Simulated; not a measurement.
A set of 12 reactions (redistribution), with CCSD(T)/CBS values in kJ/mol:

```tsv
reaction	ΔE
`C[O][SnH2][Se]C` + `O[SiH2]S` → `C[Se][SiH2]S` + `C[O][SnH2][OH]`	91.4
`[MgH2]` + `FB1BC1` → `[F][MgH]` + `B1BC1`	-82.9
`[NH2][InH][NH2]` + `[NH2][SnH]([OH])[Cl]` → `[NH2][In]([NH2])[OH]` + `[NH2][SnH2][Cl]`	4.3
`C[O][SnH2][Se]C` + `[Cl][Al]([Cl])[Br]` → `C[O][SnH2][Br]` + `C[Se][Al]([Cl])[Cl]`	8.4
`FB[AsH2]` + `CSC[CH2][AlH2]` → `FBC[CH2][AlH2]` + `CS[AsH2]`	-0.7
`[MgH2]` + `C[CH2][GeH]([SiH3])[Cl]` → `C[CH2][MgH]` + `[SiH3][GeH2][Cl]`	27.6
`C[SiH2]B(C)C` + `N[SiH2][AlH2]` → `C[SiH2][SiH2][AlH2]` + `CB(C)N`	-134.5
`Cl[CH2][GeH2][SeH]` + `B[CH2][SnH2][CH3]` → `B[CH2][GeH2][SeH]` + `[CH3][SnH2][CH2]Cl`	13.7
`[OH][GeH2][O][SiH](O)O` + `O[Si](F)(F)CCl` → `[OH][GeH2][CH2]Cl` + `O[SiH](O)O[Si](O)(F)F`	-64.5
`CO[SiH2]OC` + `C=C[SiH](F)N[SiH2]F` → `CO[SiH2]N[SiH2]F` + `C=C[SiH](F)OC`	5.5
`C[O][Sn]([OH])([F])[Cl]` + `[SH][AlH][Br]` → `C[O][SnH]([OH])[Cl]` + `[F][Al]([SH])[Br]`	-130.3
`C[SiH2]B(C)C` + `[BH2][Zn][NH2]` → `BB(C)C` + `C[SiH2][Zn][NH2]`	-47.6
```

Gas-phase electronic energies from the program, PBE0-D4/def2-TZVP geometries. CCSD(T)/CBS is the MP2 limit (def2-TZVPP, def2-QZVPP) plus CCSD(T) − MP2 in def2-TZVPP, frozen cores. DFT in def2-TZVPP. B3LYP here is the variant with VWN-RPA as its local correlation; programs differ in this. Elements past krypton have def2 core potentials. For As, Br, Ge, In, Mg, Se, Sn outer-core shells are correlated without core-valence functions, which leaves a few kJ/mol of doubt a bond. Scalar relativity is left out up to krypton. One conformer a species, not always the lowest. Close contacts that the SMILES don't draw, and that count in the energies: H···B 1.43 Å in `B1BC1`; Al···S 2.49 Å in `CSC[CH2][AlH2]`.

**Question.** Give the mean, mean absolute and largest difference (level minus CCSD(T)/CBS, kJ/mol) for: PBE-D4, ωB97M-V, PBE, PBE0, B3LYP, HF/def2-TZVPP, MP2/def2-TZVPP, CCSD/def2-TZVPP, HF/def2-QZVPP, MP2/def2-QZVPP, SCS-MP2/def2-QZVPP, HF/CBS(def2), MP2/CBS(def2), CCSD/CBS(def2). (Estimate.)

**Answer.** The program gave:
```
             level  mean  mean absolute  largest
            PBE-D4   1.2            4.9     14.9
           ωB97M-V   1.7            2.9     13.8
               PBE  -0.5            6.1     13.4
              PBE0  -0.8            4.2     11.9
             B3LYP  -1.9            4.9    -15.6
     HF/def2-TZVPP  -0.2            7.2     20.2
    MP2/def2-TZVPP   0.2            1.9     -6.4
   CCSD/def2-TZVPP   0.5            2.3     11.3
     HF/def2-QZVPP  -0.7            7.4    -18.4
    MP2/def2-QZVPP  -0.6            1.9     -8.9
SCS-MP2/def2-QZVPP  -0.3            1.4     -4.0
      HF/CBS(def2)  -0.7            7.4    -18.5
     MP2/CBS(def2)  -0.9            2.2    -12.3
    CCSD/CBS(def2)  -0.6            1.4     -2.8
```

The largest T1 diagnostic in the set is 0.016, for `[BH2][Zn][NH2]` (customary mark 0.02).

CCSD(T)/CBS is a level of theory with its own doubt, and the functionals carry their triple-zeta basis error, so these figures describe this set and don't rank the functionals.

Wall times of runs on species here (3 to 16 atoms): PBE-D4/def2-TZVPP single point (45 runs), 0.45 to 10 s each on 2 to 4 threads, plus one NVIDIA H100 GPU for 7 of the runs; CCSD(T)/def2-QZVPP single point (5 runs), 3.8 s to 2.1 min each on 2 threads, plus one NVIDIA H100 GPU for 3 of the runs; B97M-V/def2-TZVPP single point (27 runs), 1.1 to 29 s each on 2 to 4 threads; MP2/def2-QZVPP single point (38 runs), 4 to 57 s each on 2 to 4 threads, plus one NVIDIA H100 GPU for 10 of the runs; PBE0-D4/def2-TZVP relaxation (45 runs), 1.1 s to 6.1 min each on 2 to 4 threads, plus one NVIDIA H100 GPU for 10 of the runs; PBE0-D4/def2-TZVP vibrational analysis (25 runs), 3.1 s to 7.2 min each on 2 to 4 threads. They ran on various AMD EPYC, Arm Neoverse and Intel Xeon processors (where recorded). Some hosts and some GPUs were shared with other jobs. The program was a development build.
